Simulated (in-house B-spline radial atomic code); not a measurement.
Orbital energies and mean radii along the 100-electron series, configuration [Rn] 5f14. The effective charge is n√(-2ε), a non-relativistic measure. Computed with an all-electron radial atomic-structure program (B-spline basis): non-relativistic Hartree-Fock, average of the configuration, point nuclei.

This level leaves out relativity, spin-orbit splitting included, which matters for heavy ions.

```
 ion    Z  energy of 6p (Eh)  mean radius of 6p (bohr)  energy of 5f (Eh)  mean radius of 5f (bohr)  energy of 6s (Eh)  mean radius of 6s (bohr)  effective charge of 6p
No2+  102             -1.561                    1.6898            -1.4238                   0.95337              -2.34                    1.5056                  10.601
Lr3+  103             -2.102                    1.6061            -2.1326                   0.90701            -2.9315                    1.4496                  12.302
Rf4+  104            -2.6872                    1.5333            -2.9075                   0.86749            -3.5677                    1.3979                   13.91
Db5+  105            -3.3136                     1.469            -3.7437                   0.83295            -4.2453                    1.3503                  15.446
Sg6+  106            -3.9791                    1.4118            -4.6377                   0.80223             -4.962                    1.3065                  16.926
Bh7+  107            -4.6821                    1.3602            -5.5871                   0.77458            -5.7163                    1.2659                  18.361
```

Question: How does the screening of 6p change?

Answer: Z less the effective charge goes from 91.40 at Z = 102 to 88.64 at Z = 107.

Timing: 6 timed runs behind this took 0.09 to 0.18 s of wall time each (median 0.12 s), on one thread (processor not recorded).
